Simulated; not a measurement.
Reactions of CH6AlB (`B[CH2][AlH2]`).

Gas-phase electronic energies from the program, PBE0-D4/def2-TZVP geometries. CBS: MP2 limit from def2 TZ/QZ plus the TZ coupled-cluster correction, frozen cores. This one scheme is used for every species. DFT in def2-TZVPP. For Ge outer-core shells are correlated without core-valence functions, which leaves a few kJ/mol of doubt a bond. Scalar relativity is left out up to krypton. One conformer a species, not always the lowest. Close contacts that the SMILES don't draw, and that count in the energies: H···Al 1.86 Å in `N[SiH2]B[CH2][AlH2]`; H···Al 2.01 Å in `[AlH2][SiH2][SiH2][SiH3]`.

```json
{"reaction": "`B[CH2][AlH2]` + `CB(N)Cl` → `CB[CH2][AlH2]` + `NBCl`", "CCSD/CBS(def2) (eV)": "0.01", "PBE0-D4 (eV)": "-0.01", "CCSD(T)/CBS(def2) (eV)": "0.01"}
{"reaction": "`B[CH2][AlH2]` + `N=CO` → `BOC=N` + `[CH3][AlH2]`", "CCSD/CBS(def2) (eV)": "-0.75", "PBE0-D4 (eV)": "-0.64", "CCSD(T)/CBS(def2) (eV)": "-0.73"}
{"reaction": "`B[CH2][AlH2]` → `C[BH][AlH2]`", "CCSD/CBS(def2) (eV)": "0.71", "PBE0-D4 (eV)": "0.67", "CCSD(T)/CBS(def2) (eV)": "0.73"}
{"reaction": "`B[CH2][AlH2]` + `C=C(Cl)C(C)O` → `B[CH2][AlH][OH]` + `C=C(Cl)CC`", "CCSD/CBS(def2) (eV)": "-2.36", "PBE0-D4 (eV)": "-2.26", "CCSD(T)/CBS(def2) (eV)": "-2.35"}
{"reaction": "`B[CH2][AlH2]` + `N[SiH2]CF` → `N[SiH2]B[CH2][AlH2]` + `CF`", "CCSD/CBS(def2) (eV)": "-0.24", "PBE0-D4 (eV)": "-0.47", "CCSD(T)/CBS(def2) (eV)": "-0.32"}
{"reaction": "`B[CH2][AlH2]` + `C/N=[CH]\\[GeH3]` → `B[CH2][AlH][GeH3]` + `C=NC`", "CCSD/CBS(def2) (eV)": "-0.59", "PBE0-D4 (eV)": "-0.64", "CCSD(T)/CBS(def2) (eV)": "-0.58"}
{"reaction": "`B[CH2][AlH2]` + `FCS` → `BCSCF` + `[AlH3]`", "CCSD/CBS(def2) (eV)": "0.84", "PBE0-D4 (eV)": "0.87", "CCSD(T)/CBS(def2) (eV)": "0.86"}
{"reaction": "`B[CH2][AlH2]` + `C[Si](O)(F)Cl` → `C[Si](F)(Cl)[O][AlH2]` + `BC`", "CCSD/CBS(def2) (eV)": "-1.40", "PBE0-D4 (eV)": "-1.24", "CCSD(T)/CBS(def2) (eV)": "-1.35"}
{"reaction": "`B[CH2][AlH2]` + `[SiH3][SiH2][SiH3]` → `[AlH2][SiH2][SiH2][SiH3]` + `BC`", "CCSD/CBS(def2) (eV)": "0.16", "PBE0-D4 (eV)": "0.00", "CCSD(T)/CBS(def2) (eV)": "0.14"}
{"reaction": "`B[CH2][AlH2]` + `N=C=CO` → `N=C=C[O][AlH2]` + `BC`", "CCSD/CBS(def2) (eV)": "-1.15", "PBE0-D4 (eV)": "-1.03", "CCSD(T)/CBS(def2) (eV)": "-1.12"}
```

Largest T1 diagnostic: 0.015, for `N=C=C[O][AlH2]`.

Wall times of runs on species here (4 to 14 atoms): PBE0-D4/def2-TZVPP single point (27 runs), 0.35 to 14 s each on 2 to 4 threads, plus one NVIDIA H100 GPU for one of the runs; PBE0-D4/def2-TZVP relaxation (27 runs), 1.1 s to 4.5 min each on 2 to 4 threads, plus one NVIDIA H100 GPU for one of the runs; CCSD(T)/def2-TZVPP single point (27 runs), 0.85 s to 14 min each on 2 to 4 threads, plus one NVIDIA H100 GPU for 2 of the runs; PBE0-D4/def2-TZVP vibrational analysis (21 runs), 6 s to 4 min each on 2 to 4 threads. They ran on various AMD EPYC, Arm Neoverse and Intel Xeon processors (where recorded). Some hosts and some GPUs were shared with other jobs. The program was a development build.
